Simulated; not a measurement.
Program: an electronic-structure code.

input.yaml

```yaml
crystal:
  lattice:
    - [7.67918, 0.0, 0.0]
    - [0.0, 7.67918, 0.0]
    - [0.0, 0.0, 18.79802]
  atoms:
    - { symbol: H, position: [0.409392, 0.0, 0.0531971] }
    - { symbol: H, position: [0.090608, 0.0, 0.0531971] }
    - { symbol: H, position: [0.909392, 0.0, 0.0531971] }
    - { symbol: H, position: [0.590608, 0.0, 0.0531971] }
    - { symbol: H, position: [0.409392, 0.5, 0.0531971] }
    - { symbol: H, position: [0.090608, 0.5, 0.0531971] }
    - { symbol: H, position: [0.909392, 0.5, 0.0531971] }
    - { symbol: H, position: [0.590608, 0.5, 0.0531971] }
    - { symbol: Si, position: [0.25, 0.0, 0.0992392] }
    - { symbol: Si, position: [0.75, 0.0, 0.0992392] }
    - { symbol: Si, position: [0.25, 0.5, 0.0992392] }
    - { symbol: Si, position: [0.75, 0.5, 0.0992392] }
    - { symbol: Si, position: [0.24447673, 0.25006114, 0.16990522] }
    - { symbol: Si, position: [0.74653955, 0.24970014, 0.16818435] }
    - { symbol: Si, position: [0.25385401, 0.74991445, 0.17324706] }
    - { symbol: Si, position: [0.75360415, 0.75024642, 0.17380069] }
    - { symbol: Si, position: [-0.00827372, 0.25592136, 0.24142021] }
    - { symbol: Si, position: [0.49744135, 0.24289016, 0.23886166] }
    - { symbol: Si, position: [0.00511237, 0.75521181, 0.2480774] }
    - { symbol: Si, position: [0.50373709, 0.74616347, 0.24816219] }
    - { symbol: Si, position: [-0.00139471, 0.01329257, 0.31808866] }
    - { symbol: Si, position: [0.49802372, 0.00253829, 0.31741483] }
    - { symbol: Si, position: [0.02134393, 0.5000194, 0.31762627] }
    - { symbol: Si, position: [0.50841726, 0.48375764, 0.3146029] }
    - { symbol: Si, position: [0.25074207, 0.09246996, 0.3801577], spin: 0.23 }
    - { symbol: Si, position: [0.74573142, 0.07641443, 0.38464365] }
    - { symbol: Si, position: [0.26531986, 0.40428562, 0.37959341] }
    - { symbol: Si, position: [0.71182992, 0.38843232, 0.39855567] }
    - { symbol: F, position: [0.74722184, -0.01813294, 0.46209574] }
    - { symbol: F, position: [0.25925806, 0.48362067, 0.45963536] }
    - { symbol: F, position: [0.64731451, 0.4199541, 0.4790251] }
    - { symbol: O, position: [0.88785178, 0.5076721, 0.38833272] }
magnetization:
  spin_polarized: true
basis:
  ecutwfc: 420.0
kpoints:
  mp_grid: { grid: [2, 2, 1] }
hamiltonian:
  xc: pbe
  pseudopotentials: { kind: paw, paw: { folder: soft_1 } }
scf:
  occupations: { method: gaussian, width: 0.02 }
  lower_state_search: "off"
  max_iter: 86
neb:
  images: 3
  f_tol: 0.05
  max_iterations: 8
  order_check: false
  spring: 0.05
  optimiser: quickmin
  constraints: [{ sites: [0, 1, 2, 3, 4, 5, 6, 7, 8, 9, 10, 11] }]
  final_atoms:
    - { symbol: H, position: [0.40939201, 0.0, 0.05319709] }
    - { symbol: H, position: [0.09060797, 0.0, 0.05319709] }
    - { symbol: H, position: [0.90939198, 0.0, 0.05319709] }
    - { symbol: H, position: [0.59060795, 0.0, 0.05319709] }
    - { symbol: H, position: [0.40939201, 0.49999998, 0.05319709] }
    - { symbol: H, position: [0.09060797, 0.49999998, 0.05319709] }
    - { symbol: H, position: [0.90939198, 0.49999998, 0.05319709] }
    - { symbol: H, position: [0.59060795, 0.49999998, 0.05319709] }
    - { symbol: Si, position: [0.24999999, 0.0, 0.09923918] }
    - { symbol: Si, position: [0.74999997, 0.0, 0.09923918] }
    - { symbol: Si, position: [0.24999999, 0.49999998, 0.09923918] }
    - { symbol: Si, position: [0.74999997, 0.49999998, 0.09923918] }
    - { symbol: Si, position: [0.24596681, 0.24930639, 0.16864807] }
    - { symbol: Si, position: [0.74387664, 0.25044539, 0.16939235] }
    - { symbol: Si, position: [0.25380957, 0.74981569, 0.17368261] }
    - { symbol: Si, position: [0.75450619, 0.75033506, 0.17343644] }
    - { symbol: Si, position: [-0.00428394, 0.24296655, 0.23871507] }
    - { symbol: Si, position: [0.49200714, 0.25556203, 0.24143293] }
    - { symbol: Si, position: [0.00464343, 0.74676404, 0.2483578] }
    - { symbol: Si, position: [0.50512534, 0.75477442, 0.24796909] }
    - { symbol: Si, position: [0.00219303, 0.0033682, 0.31772788] }
    - { symbol: Si, position: [0.49909627, 0.01266395, 0.3179535] }
    - { symbol: Si, position: [0.00680524, 0.48384385, 0.3145139] }
    - { symbol: Si, position: [0.52153333, 0.49960481, 0.31774852] }
    - { symbol: Si, position: [0.24863902, 0.07930148, 0.38408317] }
    - { symbol: Si, position: [0.75259679, 0.08870303, 0.38152679] }
    - { symbol: Si, position: [0.21162659, 0.38752599, 0.39818047] }
    - { symbol: Si, position: [0.76486012, 0.40416624, 0.38021402] }
    - { symbol: F, position: [0.7492789, 0.01678429, 0.46282751] }
    - { symbol: F, position: [0.14463544, 0.42198089, 0.47814444] }
    - { symbol: F, position: [0.75804583, 0.48102131, 0.46057755] }
    - { symbol: O, position: [1.38652423, 0.50837567, 0.38796927] }
```

Command:

```bash
$ dft run input.yaml --threads 4 --pin off --max-ram 10240MiB --backend cpu --events-out ev --progress --plain --runs-dir out
```

Question: What happens when this is run?

Answer: The input was rejected before any iteration.

```
Error: YAML parse error: error: line 58 column 14: unknown variant `quickmin`, expected one of quadratic_models, fire, lbfgs
  --> <input>:58:14
   |
56 |   order_check: false
57 |   spring: 0.05
58 |   optimiser: quickmin
   |              ^ unknown variant `quickmin`, expected one of quadratic_models, fire, lbfgs
59 |   constraints: [{ sites: [0, 1, 2, 3, 4, 5, 6, 7, 8, 9, 10, 11] }]
60 |   final_atoms:
```

The PBE path search behind this (32 atoms in its input) lasted 0.02 s of wall time on 4 threads of Arm Neoverse V2. The host was shared, and the program was a development build.
